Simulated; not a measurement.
Reactions of GeH₆SSi, SMILES `[SiH3][S][GeH3]`.

Calculated with an electronic-structure code (gas phase, PBE0-D4/def2-TZVP geometries, no zero-point term in ΔE). CCSD(T)/CBS is the MP2 limit (def2-TZVPP, def2-QZVPP) plus CCSD(T) − MP2 in def2-TZVPP, frozen cores. This one scheme is used for every species. DFT in def2-TZVPP. B3LYP here is the variant with VWN-RPA as its local correlation; programs differ in this. Open shells (•) are unrestricted, without spin–orbit coupling. def2 core potentials past Kr. For Ge, Sn outer-core shells are correlated without core-valence functions, which leaves a few kJ/mol of doubt a bond. Scalar relativity is left out up to krypton. One conformer a species, not always the lowest.

```csv
reaction,CCSD(T)/CBS(def2) (kJ/mol)
`[SiH3][S][GeH3]` → `[GeH3]`• + `[SiH3][S]`•,?
`[SiH3][S][GeH3]` + NH₃ → `[NH2][GeH3]` + `[SiH3]S`,57
`[SiH3][S][GeH3]` + `[CH3]`• → `[SiH2][S][GeH3]`• + CH₄,-74
`[SiH3][S][GeH3]` + `COB(F)F` → `FB(F)O[SiH3]` + `C[S][GeH3]`,-65
`[SiH3][S][GeH3]` + `[NH2][GeH2][F]` → `[F][GeH2][NH][GeH3]` + `[SiH3]S`,43
`[SiH3][S][GeH3]` + `C[S][SnH3]` → `[SiH3][S][SnH3]` + `C[S][GeH3]`,-6
`[SiH3][S][GeH3]` + `N=C=S` → `S=C=[N][GeH3]` + `[SiH3]S`,1
`[SiH3][S][GeH3]` + `BC(=C)O` → `BC(=C)[O][GeH3]` + `[SiH3]S`,34
`[SiH3][S][GeH3]` + `OC[NH][GeH3]` → `[GeH3][NH][GeH3]` + `OCS[SiH3]`,?
`[SiH3][S][GeH3]` + `CC#CS[SiH3]` → `[SiH3][SiH2][S][GeH3]` + `CC#CS`,?
```

(1) Fill in the missing values. (Estimate.)

Largest T1 diagnostic: 0.019, for `N=C=S`.

Answers

(1) Computed: `[SiH3][S][GeH3]` → `[GeH3]`• + `[SiH3][S]`•: +351.7 kJ/mol; `[SiH3][S][GeH3]` + `OC[NH][GeH3]` → `[GeH3][NH][GeH3]` + `OCS[SiH3]`: +44.0 kJ/mol; `[SiH3][S][GeH3]` + `CC#CS[SiH3]` → `[SiH3][SiH2][S][GeH3]` + `CC#CS`: +56.6 kJ/mol.

Wall-clock times of runs on species here (4 to 12 atoms): PBE0-D4/def2-TZVPP single point (26 runs), 0.25 to 15 s each on 2 to 4 threads; PBE0-D4/def2-TZVP vibrational analysis (22 runs), 1.7 s to 6.5 min each on 2 to 4 threads, plus one NVIDIA H100 GPU for one of the runs. They ran on various AMD EPYC, Arm Neoverse and Intel Xeon processors (where recorded). Some hosts and some GPUs were shared, so the times are rough. The program was a development build.
